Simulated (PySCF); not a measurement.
PySCF job for AlGeH₅O₂S, SMILES [OH][Al]([OH])[S][GeH3], PBE/def2-TZVP. Geometry: B3LYP-D3(BJ)/def2-SVP. The structure was generated by enumeration; whether it is a known compound was not checked. The values are those of a single conformer.

```python
import numpy as np
from pyscf import gto, scf, dft, lo
from pyscf.data import radii
from pyscf.prop.polarizability import rks as pol

mol = gto.M(
    atom='''
    Ge   -0.16851689   -1.73212622   -0.00000000
    S     1.30777531   -0.01692678    0.00000000
    Al   -0.11524892    1.62672375   -0.00000000
    O     0.33037208    3.26508161    0.00000000
    O    -1.75390546    1.17858265   -0.00000000
    H    -1.03922038   -1.69543901   -1.26740606
    H    -1.03922038   -1.69543901    1.26740607
    H     0.71807213   -2.99285741   -0.00000000
    H     1.22534354    3.61483665    0.00000000
    H    -2.51033641    1.77104338   -0.00000000
    ''',
    basis='def2-TZVP',
    charge=0,
    spin=0,
    symmetry=True,
    max_memory=1600,
    verbose=4,
)
mf = dft.RKS(mol, xc='pbe').density_fit(auxbasis='def2-universal-jkfit')
mf.grids.level = 3
mf.conv_tol = 1e-10
mf.max_cycle = 100
mf.kernel()
mf.analyze()

# [left out here: the lines that compute and print the populations, bond orders and multipoles]
```

Output:

```
[...]
MO #163 (A" #54), energy= 2.60463954899207 occ= 0
MO #164 (A" #55), energy= 2.67247092875803 occ= 0
MO #165 (A' #110), energy= 2.67370066084804 occ= 0
MO #166 (A' #111), energy= 2.68393544961734 occ= 0
MO #167 (A' #112), energy= 2.72442864612142 occ= 0
MO #168 (A' #113), energy= 2.76993311316064 occ= 0
MO #169 (A" #56), energy= 2.8655595543599 occ= 0
MO #170 (A' #114), energy= 2.87601812682796 occ= 0
MO #171 (A' #115), energy= 2.88440016980383 occ= 0
MO #172 (A' #116), energy= 3.04702500998702 occ= 0
MO #173 (A' #117), energy= 3.21294984197444 occ= 0
MO #174 (A' #118), energy= 3.33759904490393 occ= 0
MO #175 (A' #119), energy= 3.70957537691239 occ= 0
MO #176 (A' #120), energy= 3.72153523843777 occ= 0
MO #177 (A" #57), energy= 4.20771186266657 occ= 0
MO #178 (A' #121), energy= 4.22317566339899 occ= 0
MO #179 (A' #122), energy= 4.42367090369675 occ= 0
MO #180 (A" #58), energy= 4.9938845444725 occ= 0
MO #181 (A" #59), energy= 5.0205812117971 occ= 0
MO #182 (A' #123), energy= 5.02742181089156 occ= 0
MO #183 (A" #60), energy= 5.03242763053267 occ= 0
MO #184 (A' #124), energy= 5.03449386804484 occ= 0
MO #185 (A' #125), energy= 5.04663488929166 occ= 0
MO #186 (A" #61), energy= 5.05865741109822 occ= 0
MO #187 (A' #126), energy= 5.08131212775755 occ= 0
MO #188 (A" #62), energy= 5.29714134797468 occ= 0
MO #189 (A" #63), energy= 5.3104806234833 occ= 0
MO #190 (A' #127), energy= 5.33912246851677 occ= 0
MO #191 (A' #128), energy= 5.35596720110886 occ= 0
MO #192 (A' #129), energy= 5.46030646369474 occ= 0
MO #193 (A' #130), energy= 6.09196265241605 occ= 0
MO #194 (A' #131), energy= 6.13362413959224 occ= 0
MO #195 (A" #64), energy= 6.18708589762477 occ= 0
MO #196 (A" #65), energy= 6.25362201248601 occ= 0
MO #197 (A' #132), energy= 6.32027692111571 occ= 0
MO #198 (A" #66), energy= 6.39903287344927 occ= 0
MO #199 (A" #67), energy= 6.41302461964553 occ= 0
MO #200 (A' #133), energy= 6.46018276253564 occ= 0
MO #201 (A' #134), energy= 6.56954835872151 occ= 0
MO #202 (A' #135), energy= 6.62405811032194 occ= 0
MO #203 (A' #136), energy= 6.89917231054529 occ= 0
MO #204 (A' #137), energy= 6.96530921733203 occ= 0
MO #205 (A' #138), energy= 7.85362038516584 occ= 0
MO #206 (A" #68), energy= 8.72543002495766 occ= 0
MO #207 (A' #139), energy= 8.96840412286484 occ= 0
MO #208 (A" #69), energy= 9.0130333031875 occ= 0
MO #209 (A' #140), energy= 9.05901218989875 occ= 0
MO #210 (A' #141), energy= 9.42988051016049 occ= 0
MO #211 (A' #142), energy= 9.62506650583118 occ= 0
MO #212 (A' #143), energy= 18.5370384274233 occ= 0
MO #213 (A' #144), energy= 43.057381821688 occ= 0
MO #214 (A' #145), energy= 43.0744316346649 occ= 0
 ** Mulliken pop on meta-lowdin orthogonal AOs  **
 ** Mulliken pop  **
pop of  0 Ge 1s           1.99998
pop of  0 Ge 2s           1.99965
pop of  0 Ge 3s           1.99891
pop of  0 Ge 4s           1.19357
pop of  0 Ge 5s           0.00381
pop of  0 Ge 6s           0.00112
pop of  0 Ge 2px          1.99995
pop of  0 Ge 2py          1.99995
pop of  0 Ge 2pz          1.99995
pop of  0 Ge 3px          1.99981
pop of  0 Ge 3py          1.99979
pop of  0 Ge 3pz          1.99983
pop of  0 Ge 4px          0.79836
pop of  0 Ge 4py          0.74063
pop of  0 Ge 4pz          0.89877
pop of  0 Ge 5px          0.00989
pop of  0 Ge 5py          0.00666
pop of  0 Ge 5pz          0.00846
pop of  0 Ge 6px          0.00024
pop of  0 Ge 6py          0.00015
pop of  0 Ge 6pz          0.00017
pop of  0 Ge 3dxy         1.99871
pop of  0 Ge 3dyz         1.99914
pop of  0 Ge 3dz^2        1.99876
pop of  0 Ge 3dxz         1.99859
pop of  0 Ge 3dx2-y2      1.99900
pop of  0 Ge 4dxy         0.00347
pop of  0 Ge 4dyz         0.00218
pop of  0 Ge 4dz^2        0.00273
pop of  0 Ge 4dxz         0.00401
pop of  0 Ge 4dx2-y2      0.00199
pop of  0 Ge 5dxy         0.00116
pop of  0 Ge 5dyz         0.00176
pop of  0 Ge 5dz^2        0.00092
pop of  0 Ge 5dxz         0.00091
pop of  0 Ge 5dx2-y2      0.00106
pop of  0 Ge 6dxy         0.00066
pop of  0 Ge 6dyz         0.00030
pop of  0 Ge 6dz^2        0.00036
pop of  0 Ge 6dxz         0.00034
pop of  0 Ge 6dx2-y2      0.00075
pop of  0 Ge 4f-3         0.00025
pop of  0 Ge 4f-2         0.00017
pop of  0 Ge 4f-1         0.00020
pop of  0 Ge 4f+0         0.00010
pop of  0 Ge 4f+1         0.00139
pop of  0 Ge 4f+2         0.00003
pop of  0 Ge 4f+3         0.00072
pop of  1 S 1s            1.99999
pop of  1 S 2s            1.99962
pop of  1 S 3s            1.71568
pop of  1 S 4s            0.00145
pop of  1 S 5s            0.00022
pop of  1 S 2px           1.99983
pop of  1 S 2py           1.99982
pop of  1 S 2pz           1.99987
pop of  1 S 3px           1.54241
pop of  1 S 3py           1.32754
pop of  1 S 3pz           1.80023
pop of  1 S 4px           0.00077
pop of  1 S 4py           0.00432
pop of  1 S 4pz           0.00230
pop of  1 S 5px           0.00053
pop of  1 S 5py           0.00040
pop of  1 S 5pz           0.00035
pop of  1 S 6px           0.00011
pop of  1 S 6py           0.00017
pop of  1 S 6pz           0.00017
pop of  1 S 3dxy          0.01075
pop of  1 S 3dyz          0.00048
pop of  1 S 3dz^2         0.00519
pop of  1 S 3dxz          0.00517
pop of  1 S 3dx2-y2       0.00376
pop of  1 S 4dxy          0.00022
pop of  1 S 4dyz          0.00017
pop of  1 S 4dz^2         0.00033
pop of  1 S 4dxz          0.00043
pop of  1 S 4dx2-y2       0.00035
pop of  1 S 4f-3          0.00007
pop of  1 S 4f-2          0.00004
pop of  1 S 4f-1          0.00035
pop of  1 S 4f+0          0.00050
pop of  1 S 4f+1          0.00043
pop of  1 S 4f+2          0.00005
pop of  1 S 4f+3          0.00039
pop of  2 Al 1s           1.99996
pop of  2 Al 2s           1.99928
pop of  2 Al 3s           0.63730
pop of  2 Al 4s           0.00563
pop of  2 Al 5s           0.00024
pop of  2 Al 2px          1.99975
pop of  2 Al 2py          1.99974
pop of  2 Al 2pz          1.99970
pop of  2 Al 3px          0.41840
pop of  2 Al 3py          0.43194
pop of  2 Al 3pz          0.39577
pop of  2 Al 4px          0.00942
pop of  2 Al 4py          0.00974
pop of  2 Al 4pz          0.00186
pop of  2 Al 5px          0.00060
pop of  2 Al 5py          0.00074
pop of  2 Al 5pz          0.00018
pop of  2 Al 6px          0.00054
pop of  2 Al 6py          0.00064
pop of  2 Al 6pz          0.00010
pop of  2 Al 3dxy         0.01071
pop of  2 Al 3dyz         0.01414
pop of  2 Al 3dz^2        0.00304
pop of  2 Al 3dxz         0.01589
pop of  2 Al 3dx2-y2      0.00804
pop of  2 Al 4dxy         0.00283
pop of  2 Al 4dyz         0.00044
pop of  2 Al 4dz^2        0.00023
pop of  2 Al 4dxz         0.00019
pop of  2 Al 4dx2-y2      0.00328
pop of  2 Al 4f-3         0.00094
pop of  2 Al 4f-2         0.00029
pop of  2 Al 4f-1         0.00079
pop of  2 Al 4f+0         0.00129
pop of  2 Al 4f+1         0.00071
pop of  2 Al 4f+2         0.00020
pop of  2 Al 4f+3         0.00094
pop of  3 O 1s            1.99993
pop of  3 O 2s            1.62653
pop of  3 O 3s            0.00246
pop of  3 O 4s            0.00074
pop of  3 O 5s            0.00009
pop of  3 O 2px           1.53792
pop of  3 O 2py           1.71617
pop of  3 O 2pz           1.84401
pop of  3 O 3px           0.00287
pop of  3 O 3py           0.00497
pop of  3 O 3pz           0.00585
pop of  3 O 4px           0.00026
pop of  3 O 4py           0.00083
pop of  3 O 4pz           0.00014
pop of  3 O 3dxy          0.00158
pop of  3 O 3dyz          0.00101
pop of  3 O 3dz^2         0.00192
pop of  3 O 3dxz          0.00061
pop of  3 O 3dx2-y2       0.00355
pop of  3 O 4dxy          0.00017
pop of  3 O 4dyz          0.00021
pop of  3 O 4dz^2         0.00023
pop of  3 O 4dxz          0.00003
pop of  3 O 4dx2-y2       0.00035
pop of  3 O 4f-3          0.00037
pop of  3 O 4f-2          0.00007
pop of  3 O 4f-1          0.00012
pop of  3 O 4f+0          0.00012
pop of  3 O 4f+1          0.00023
pop of  3 O 4f+2          0.00000
pop of  3 O 4f+3          0.00018
pop of  4 O 1s            1.99993
pop of  4 O 2s            1.62724
pop of  4 O 3s            0.00256
pop of  4 O 4s            0.00073
pop of  4 O 5s            0.00009
pop of  4 O 2px           1.52361
pop of  4 O 2py           1.73242
pop of  4 O 2pz           1.84632
pop of  4 O 3px           0.00376
pop of  4 O 3py           0.00390
pop of  4 O 3pz           0.00603
pop of  4 O 4px           0.00078
pop of  4 O 4py           0.00041
pop of  4 O 4pz           0.00014
pop of  4 O 3dxy          0.00340
pop of  4 O 3dyz          0.00129
pop of  4 O 3dz^2         0.00190
pop of  4 O 3dxz          0.00027
pop of  4 O 3dx2-y2       0.00165
pop of  4 O 4dxy          0.00023
pop of  4 O 4dyz          0.00011
pop of  4 O 4dz^2         0.00023
pop of  4 O 4dxz          0.00013
pop of  4 O 4dx2-y2       0.00029
pop of  4 O 4f-3          0.00038
pop of  4 O 4f-2          0.00001
pop of  4 O 4f-1          0.00012
pop of  4 O 4f+0          0.00013
pop of  4 O 4f+1          0.00023
pop of  4 O 4f+2          0.00006
pop of  4 O 4f+3          0.00017
pop of  5 H 1s            1.03055
pop of  5 H 2s            0.00395
pop of  5 H 3s            0.00067
pop of  5 H 2px           0.00070
pop of  5 H 2py           0.00012
pop of  5 H 2pz           0.00146
pop of  6 H 1s            1.03055
pop of  6 H 2s            0.00395
pop of  6 H 3s            0.00067
pop of  6 H 2px           0.00070
pop of  6 H 2py           0.00012
pop of  6 H 2pz           0.00146
pop of  7 H 1s            1.03281
pop of  7 H 2s            0.00365
pop of  7 H 3s            0.00048
pop of  7 H 2px           0.00077
pop of  7 H 2py           0.00129
pop of  7 H 2pz           0.00004
pop of  8 H 1s            0.63136
pop of  8 H 2s            0.00559
pop of  8 H 3s            0.00616
pop of  8 H 2px           0.00088
pop of  8 H 2py           0.00122
pop of  8 H 2pz           0.00154
pop of  9 H 1s            0.63272
pop of  9 H 2s            0.00554
pop of  9 H 3s            0.00622
pop of  9 H 2px           0.00069
pop of  9 H 2py           0.00137
pop of  9 H 2pz           0.00151
 [note: PySCF takes these on meta-Lowdin orbitals]
 ** Mulliken atomic charges  **
charge of    0Ge =      0.32073
charge of    1S =     -0.42446
charge of    2Al =      1.02452
charge of    3O =     -0.75354
charge of    4O =     -0.75851
charge of    5H =     -0.03744
charge of    6H =     -0.03744
charge of    7H =     -0.03904
charge of    8H =      0.35325
charge of    9H =      0.35194
Dipole moment(X, Y, Z, Debye): -0.56312,  0.70792,  0.00000
Mulliken charges [ 0.1535 -0.3457  0.5289 -0.497  -0.5011  0.0158  0.0158  0.0123  0.3087
  0.3088] spin [0. 0. 0. 0. 0. 0. 0. 0. 0. 0.]
lowdin charges [ 0.1686  0.2733 -0.4404 -0.1096 -0.1001 -0.0496 -0.0496 -0.0551  0.1804
  0.1819] spin [0. 0. 0. 0. 0. 0. 0. 0. 0. 0.]
meta_lowdin charges [ 0.3207 -0.4245  1.0245 -0.7535 -0.7585 -0.0374 -0.0374 -0.039   0.3532
  0.3519] spin [0. 0. 0. 0. 0. 0. 0. 0. 0. 0.]
IAO charges [ 0.4073 -0.4658  1.1257 -0.8038 -0.8081 -0.0643 -0.0643 -0.0654  0.3701
  0.3687] spin [0. 0. 0. 0. 0. 0. 0. 0. 0. 0.]
bond order Ge1-S2: Mayer 0.999, Wiberg (Lowdin) 1.385
bond order Ge1-Al3: Mayer 0.061, Wiberg (Lowdin) 0.264
bond order S2-Al3: Mayer 1.197, Wiberg (Lowdin) 1.709
bond order Al3-O4: Mayer 1.244, Wiberg (Lowdin) 1.727
bond order Al3-O5: Mayer 1.224, Wiberg (Lowdin) 1.699
bond order Ge1-H6: Mayer 0.912, Wiberg (Lowdin) 0.965
bond order Ge1-H7: Mayer 0.912, Wiberg (Lowdin) 0.965
bond order Ge1-H8: Mayer 0.916, Wiberg (Lowdin) 0.965
bond order Al3-H9: Mayer 0.029, Wiberg (Lowdin) 0.112
bond order O4-H9: Mayer 0.885, Wiberg (Lowdin) 1.020
bond order Al3-H10: Mayer 0.026, Wiberg (Lowdin) 0.109
bond order O5-H10: Mayer 0.885, Wiberg (Lowdin) 1.018
dipole / D [-0.5631  0.7079  0.    ] traceless quadrupole (Buckingham) / D A [[ 0.8803  2.9766 -0.    ]
 [ 2.9766  1.841  -0.    ]
 [-0.     -0.     -2.7213]]
ESP charges [ 1.824e-01 -3.873e-01  8.957e-01 -7.406e-01 -7.485e-01 -1.970e-02
 -1.970e-02 -8.000e-04  4.048e-01  4.337e-01]
Isotropic polarizability 83.5250386184
Polarizability anisotropy 33.612444959
```

The run converged.
